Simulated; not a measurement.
Values are calculated unless marked as measured or tabulated.
Species: Fm49+. Configuration: [Kr] 4d10 4f5.

Level of theory: non-relativistic Kohn-Sham, LB94 model potential, spin-polarised, spherical densities, point nucleus; open shells are filled with parallel spins first (spin-orbit coupling, left out, can overturn this in heavy ions); relativity is left out, which matters for an element this heavy (a radial shooting solver on a logarithmic mesh with Libxc functionals).

Energy parts (eV):
| part | energy |
|---|---|
| kinetic | 809562.65 |
| electron-nucleus | -1798385.77 |
| Hartree | 190883.90 |
(The LB94 potential has no energy functional, so no total or exchange-correlation energy is given.)

Orbitals (lengths in bohr, moments of r in powers of bohr):
orbital  occ.  eigenvalue (eV)      <r>
1s up       1        -121949.2  0.01510
1s down     1        -121949.2  0.01510
2s up       1        -23369.10  0.06298
2s down     1        -23369.61  0.06298
2p up       3        -22751.28  0.05304
2p down     3        -22751.64  0.05304
3s up       1        -7667.692   0.1546
3s down     1        -7664.059   0.1545
3p up       3        -7363.349   0.1462
3p down     3        -7360.492   0.1461
3d up       5        -6795.162   0.1263
3d down     5        -6793.947   0.1262
4s up       1        -3416.070   0.3109
4s down     1        -3405.170   0.3114
4p up       3        -3271.570   0.3068
4p down     3        -3260.429   0.3073
4d up       5        -3006.537   0.2952
4d down     5        -2994.900   0.2957
4f up       5        -2658.615   0.2679
4f down     0        -2647.381   0.2680

The highest occupied level is 4f up at -2658.6 eV. For comparison, the ionisation energy in NIST's Atomic Spectra Database is 2590 eV (theoretical). In exact Kohn-Sham theory the highest level is minus the ionisation energy, but local and semilocal functionals leave it too shallow, through self-interaction and a potential that decays too fast; potentials with the right tail come closer. The electron density at the nucleus is 7.235e+05 e/bohr^3. Summed over all electrons, <r^2> = 2.677 bohr^2, which gives a Langevin (diamagnetic) susceptibility term of -2.12 x 10^-6 cm^3/mol. The spin density at the nucleus is -1.71 e/bohr^3 (1s 0.06, 2s 0.86, 3s -17.52, 4s 14.88). The density falls to 0.001 e/bohr^3 at r = 0.87 bohr.

The calculation behind this took 0.17 s of wall time on one thread (processor not recorded).
